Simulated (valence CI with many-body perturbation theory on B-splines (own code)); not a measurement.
**Level structure of Rf⁸²⁺**

Calculated by configuration interaction combined with many-body perturbation theory (CI+MBPT): four valence electrons over a frozen Dirac-Fock core [Ar], a basis of 7 s, 7 p, 8 d, 6 f, 4 g, 1 h functions for each j, with the one-electron correlation potential Σ1 (screened to all orders), the two-electron term Σ2, the three-electron term Σ3, Breit, model QED; selected single and double excitations, second order for the rest, scaled by the run's own slope (own B-spline code, finite nucleus).

The last digits are not significant, and no measured levels were compared; by estimate large intervals hold to a few tenths of a per cent, small ones and those within an open d or f shell to about a per cent. The list stops below the first excitations out of the core. Only levels of the ground parity were solved; by the run's estimate the other parity begins above the list, which can be wrong where configurations are misplaced.

Levels 1 to 5 of 5, with energies above the lowest level, (3d3/2^4) J=0. "Leading %" is the weight of the configuration and term that name the level; weights of strongly mixed levels are sums over their largest components and can fall short, so below about 35 % the name and the second component can differ from the true leading terms, or belong to a minority configuration. In the jj column 3d3/2^4 stands for four electrons in 3d with j = 3/2. Lifetimes count E1, E2, E3, M1 and M2 decay at the calculated energies, and are blank where another channel may lead or the interval is too uncertain; long ones can be off by a factor of two.

| No. | Configuration | Term | J | E (eV) | Leading % | Lifetime | Second component | Leading jj |
| --- | --- | --- | --- | --- | --- | --- | --- | --- |
| 1 | 3d⁴ | ³P | 0 | 0.00 | 62 |  | 21 % 3d⁴ ⁵D | 3d3/2^4 (100 %) |
| 2 | 3d⁴ | ⁵D | 1 | 344.98 | 51 | 2.12 ns | 49 % 3d⁴ ³P | 3d3/2^3 3d5/2 (100 %) |
| 3 | 3d⁴ | ¹G | 4 | 360.00 | 28 |  | 27 % 3d⁴ ³F | 3d3/2^3 3d5/2 (100 %) |
| 4 | 3d⁴ | ¹D | 2 | 369.43 | 22 | 2.54 μs | 21 % 3d⁴ ³D | 3d3/2^3 3d5/2 (100 %) |
| 5 | 3d⁴ | ³F | 3 | 373.65 | 33 |  | 20 % 3d⁴ ³G | 3d3/2^3 3d5/2 (100 %) |

The ionisation energy to 3d³ ²D3/2 of the next ion comes out as 11755 eV (NIST: 11750 ± 170 eV (theoretical)). All 5 levels together are meant to be complete up to 384.45 eV.

The run behind this needed 16 s of wall time on one thread of Arm Neoverse V2. The host was shared with other jobs.
